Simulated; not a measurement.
All-electron atom: Kr4+ in [Ar] 3d10 4s2 4p2 (the NIST ground configuration).

Calculated with a radial shooting solver on a logarithmic mesh with Libxc functionals: Dirac Kohn-Sham, exchange-only PBE, spin-unpolarised, spherical densities, finite nucleus; open shells are shared between the two j in proportion to 2j + 1; Fermi nuclear charge, rms radius 4.1884 fm.

Energy parts (hartree):
part                   energy
total             -2784.21392
kinetic            2860.85601
electron-nucleus  -6664.72893
Hartree            1112.91451
exchange            -93.25550

Orbitals (lengths in bohr, moments of r in powers of bohr; r(max) is where P^2 peaks; r(90%) holds 90 % of the orbital's charge):
1s1/2: occ. 2; eigenvalue (hartree) -522.2548; r(90%) 0.0742; <r^2> 0.002318; r(max) 0.02708; <r> 0.04148; small-component weight 1.71e-02
2s1/2: occ. 2; eigenvalue (hartree) -70.54218; r(90%) 0.284; <r^2> 0.03964; r(max) 0.1543; <r> 0.1832; small-component weight 3.39e-03
2p1/2: occ. 2; eigenvalue (hartree) -63.95594; r(90%) 0.257; <r^2> 0.03038; r(max) 0.1211; <r> 0.1573; small-component weight 3.39e-03
2p3/2: occ. 4; eigenvalue (hartree) -61.97642; r(90%) 0.263; <r^2> 0.03181; r(max) 0.1244; <r> 0.1613; small-component weight 3.31e-03
3s1/2: occ. 2; eigenvalue (hartree) -11.71512; r(90%) 0.788; <r^2> 0.3227; r(max) 0.4669; <r> 0.5298; small-component weight 8.32e-04
3p1/2: occ. 2; eigenvalue (hartree) -9.38828; r(90%) 0.812; <r^2> 0.3321; r(max) 0.4571; <r> 0.5327; small-component weight 7.80e-04
3p3/2: occ. 4; eigenvalue (hartree) -9.09635; r(90%) 0.828; <r^2> 0.3450; r(max) 0.4659; <r> 0.5431; small-component weight 7.58e-04
3d3/2: occ. 4; eigenvalue (hartree) -5.03808; r(90%) 0.900; <r^2> 0.3718; r(max) 0.4088; <r> 0.5501; small-component weight 6.40e-04
3d5/2: occ. 6; eigenvalue (hartree) -4.98980; r(90%) 0.906; <r^2> 0.3768; r(max) 0.4115; <r> 0.5539; small-component weight 6.34e-04
4s1/2: occ. 2; eigenvalue (hartree) -2.63492; r(90%) 2.08; <r^2> 2.318; r(max) 1.282; <r> 1.433; small-component weight 1.63e-04
4p1/2: occ. 0.666667; eigenvalue (hartree) -2.05677; r(90%) 2.34; <r^2> 2.879; r(max) 1.403; <r> 1.592; small-component weight 1.34e-04
4p3/2: occ. 1.33333; eigenvalue (hartree) -2.02069; r(90%) 2.38; <r^2> 2.968; r(max) 1.426; <r> 1.616; small-component weight 1.31e-04
4d3/2: occ. 0; eigenvalue (hartree) -1.19935; r(90%) 3.20; <r^2> 5.242; r(max) 1.842; <r> 2.138; small-component weight 7.95e-05
4d5/2: occ. 0; eigenvalue (hartree) -1.19544; r(90%) 3.21; <r^2> 5.279; r(max) 1.850; <r> 2.145; small-component weight 7.91e-05
5s1/2: occ. 0; eigenvalue (hartree) -1.05140; r(90%) 4.37; <r^2> 10.72; r(max) 2.977; <r> 3.099; small-component weight 5.22e-05

The highest occupied level is 4p3/2 at -54.986 eV. For comparison, the ionisation energy in NIST's Atomic Spectra Database is 64.7 eV (semi-empirical). In exact Kohn-Sham theory the highest level is minus the ionisation energy, but local and semilocal functionals leave it too shallow, through self-interaction and a potential that decays too fast; potentials with the right tail come closer. The electron density at the nucleus is 4.944e+04 e/bohr^3. Summed over all electrons, <r^2> = 17.22 bohr^2, which gives a Langevin (diamagnetic) susceptibility term of -13.6 x 10^-6 cm^3/mol.

Beside tabulated values, note that spin-unpolarised runs miss the spin-polarisation part of the exchange energy of open shells.

The calculation behind this took 0.1 s of wall time on one thread (processor not recorded).
